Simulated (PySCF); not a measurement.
**C₆ coefficients of unlike pairs at PBE**

Calculated with PySCF 2.14 from the dipole response of each species, C₆(A,B) = (3/π) ∫ α_A(iu) α_B(iu) du, in atomic units, from isotropic polarisabilities. For ions this is the dispersion term alone; charge-induced terms of lower order in 1/R come first.

| species | configuration | basis | relativity | α (bohr³) | C₆ (like pair) |
| --- | --- | --- | --- | --- | --- |
| Nb(2+) | [Kr] 4d3 (4F) | aug-cc-pwCVTZ-DK (11s10p8d4f3g) | spin-free X2C | 11.66 | 60.80 |
| Te(3+) | [Kr] 4d10 5s2 5p1 (2P) | def2-TZVPPD with the def2 core potential (28 electrons) (7s6p4d2f) | core potential | 10.38 | 54.25 |
| Fr | [Rn] 7s1 (2S) | aug-cc-pVTZ-X2C (10s9p7d4f) | spin-free X2C | 362.6 | 6259 |
| W | [Xe] 4f14 5d4 6s2 (5D) | aug-cc-pVDZ-PP with ECP60MDF (5s5p4d2f) | core potential | 70.51 | 844.0 |

(1) Estimate C₆ for Fr with Te(3+).

No spin-orbit coupling is included.

The other pairs:

```
          pair     C₆
     W, Te(3+)  193.9
Te(3+), Nb(2+)  57.35
         W, Fr   1990
     W, Nb(2+)  207.2
    Fr, Nb(2+)  414.5
```

Results:

(1) The integral gives 380.8. The combination rule 2 C_A C_B / (C_A α_B/α_A + C_B α_A/α_B) gives 327.3 and the geometric mean 582.7.
